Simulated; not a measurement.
Results of a calculation; reference values are marked as such.
Neutral lawrencium inside a hard spherical wall (all orbitals vanish at R), configuration held at [Rn] 5f14 7s2 7p1 and not refilled when levels cross. Code: a radial shooting solver on a logarithmic mesh with Libxc functionals. Model: scalar-relativistic Kohn-Sham, LDA (Slater exchange, Perdew-Wang correlation), spin-polarised, spherical densities, finite nucleus; open shells are filled with parallel spins first (spin-orbit coupling, left out, can overturn this in heavy ions); Fermi nuclear charge, rms radius 5.95 fm (estimated from 0.836 A^(1/3) + 0.57 fm). Eigenvalues in eV for spin up, with the zero of energy where the potential of the charges vanishes at infinity; a dash marks a level that is unbound or too diffuse for the functional's potential to be trusted. A positive occupied level is held by the wall or, in an anion where self-interaction has pushed it up, behind a barrier. The pressure on the wall is -dE/dV.

R (bohr)  E (hartree)  kinetic (hartree)    e(6p)    e(5f)   e(7s)  e(6d, empty)   e(7p)  e(6f, empty)  pressure (GPa)
free      -37474.1795          46563.812  -32.635  -14.493  -6.885        -3.291  -2.145             -               0
20        -37474.1795          46563.812  -32.634  -14.492  -6.885        -3.290  -2.145         1.101        < 0.0001
10        -37474.1741          46563.845  -32.331  -14.185  -6.660        -3.033  -1.837         3.670          0.0960
8         -37474.1538          46563.953  -31.749  -13.592  -6.235        -2.535  -1.086         5.904           0.760
7         -37474.1202          46564.123  -31.094  -12.918  -5.710        -1.950  -0.109         7.955            2.44
5         -37473.7971          46565.530  -27.852   -9.500  -2.013         1.432   6.565        17.370            36.4
4         -37473.0404          46568.522  -23.904   -5.127   5.090         6.569  18.491        29.517             197
2         -37446.5954          46665.624   39.618   54.826  170.26        97.765  233.05        176.09           35900
1.5       -37377.4868          46898.658   173.42   143.38  477.52        271.78  589.04        390.20          287000

Time and hardware: 9 timed runs behind this took 0.39 to 0.5 s of wall time each (median 0.44 s), on one thread (processor not recorded).
